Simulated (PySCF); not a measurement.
C2H7FSn, singlet, at a GFN2-xTB geometry (such geometries of metal compounds can be far from the true shape) (all electrons, no relativity), with bond 2-1 at 1.4 times its length.

The PySCF input:
```python
from pyscf import gto, scf, mcscf
import numpy

mol = gto.M(
    atom='''
Sn    0.452508    0.270558    0.226971
F     1.504572   -1.515718   -1.571804
C    -1.601003   -0.446161    0.491138
C    -2.437654   -0.262484   -0.757392
H     0.718584    1.727321   -0.612455
H     1.570998    0.127392    1.506018
H    -2.037860    0.079043    1.337787
H    -1.512699   -1.500540    0.750018
H    -2.531962    0.789559   -1.020830
H    -3.437788   -0.660401   -0.589561
H    -1.998550   -0.790227   -1.601209
''',
    basis='sto-3g',
    charge=0,
    spin=0,
    verbose=4,
)

mf = scf.RHF(mol)
mf.kernel()
mc = mcscf.CASSCF(mf, 8, 6)
mc.fix_spin_(ss=0.0)
mc.kernel()
occ = numpy.linalg.eigvalsh(mc.fcisolver.make_rdm1(mc.ci, mc.ncas, mc.nelecas))[::-1]
ss = mc.fcisolver.spin_square(mc.ci, mc.ncas, mc.nelecas)[0]
print('natural occupations', occ.round(4), ' <S^2>', round(ss, 4))
```

Question: What number of basis functions does CASSCF(6,8)/STO-3G run with PySCF give?

Answer: 49

Question: Estimate the SCF-reference Mulliken (on the basis functions themselves) charges in atom order that CASSCF(6,8)/STO-3G returns for this input.

Answer: Sn1 0.77, F2 -0.27, C3 -0.26, C4 -0.18, H5 -0.17, H6 -0.17, H7 0.05, H8 0.05, H9 0.05, H10 0.06, H11 0.06

Question: Predict the SCF-reference HOMO energy from CASSCF(6,8)/STO-3G.

Answer: -5.81 eV

Question: Predict the SCF-reference HOMO-LUMO gap from CASSCF(6,8)/STO-3G.

Answer: 11.19 eV

Question: Predict the SCF-reference dipole moment from CASSCF(6,8)/STO-3G.

Answer: 3.17 D
